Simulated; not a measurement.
Reaction (redistribution): `C[SiH2]C` + `BN([SiH3])[SiH2]C` → `BN([SiH2]C)[SiH](C)C` + SiH₄

Calculated with an electronic-structure code (gas phase, PBE0-D4/def2-TZVP geometries, no zero-point term in ΔE). CCSD(T)/CBS adds triple-zeta CCSD(T) − MP2 to the extrapolated MP2 energy (def2 sets, frozen cores). This one scheme is used for every species. DFT in def2-TZVPP. B3LYP here is the variant with VWN-RPA as its local correlation; programs differ in this. HSE06 is defined as in plane-wave codes. One conformer a species, not always the lowest.

Question: Is it downhill or uphill in electronic energy at CCSD(T)/CBS, and by how much? (Best estimate.)

Answer: The calculation gave: Downhill: ΔE = -3.5 kcal/mol.

Question: What do these levels give: B3LYP-D4, BHLYP-D4, B2PLYP, B3LYP, HSE06, CAM-B3LYP? (Estimate.)

Answer: The calculation gave: B3LYP-D4 -3.8, BHLYP-D4 -3.6, B2PLYP -2.3, B3LYP -1.4, HSE06 -2.1, CAM-B3LYP -2.0 kcal/mol.

Largest T1 diagnostic among the species: 0.012.

The D4 term adds −2.5 kcal/mol with B3LYP and −1.6 kcal/mol with PBE0; it sums over pairs of atoms, weighted by their polarisabilities, and B3LYP, whose exchange is more repulsive, gets the larger term. In def2-TZVPP, CCSD(T) changes the Hartree–Fock value by −2.9 kcal/mol (the triples alone add −0.5 kcal/mol) and MP2 changes it by −2.9 kcal/mol. Leaving LDA and LC-ωPBE aside and taking each functional with its dispersion term where it has one, the values, not all of them listed here, spread over 1.9 kcal/mol, from revPBE-D4 to B2PLYP. LDA lies −1.8 kcal/mol from PBE without D4.

Wall times of runs on species here (5 to 21 atoms): revPBE-D4/def2-TZVPP single point (4 runs), 1 to 7.5 s each on 2 to 4 threads, plus one NVIDIA H100 GPU for 2 of the runs; PBE0-D4/def2-TZVP vibrational analysis (3 runs), 9 to 90 s each on 2 threads, plus one NVIDIA H100 GPU for one of the runs. The processor was AMD EPYC 7R13 (where recorded). Some hosts and some GPUs were shared with other jobs. The program was a development build.
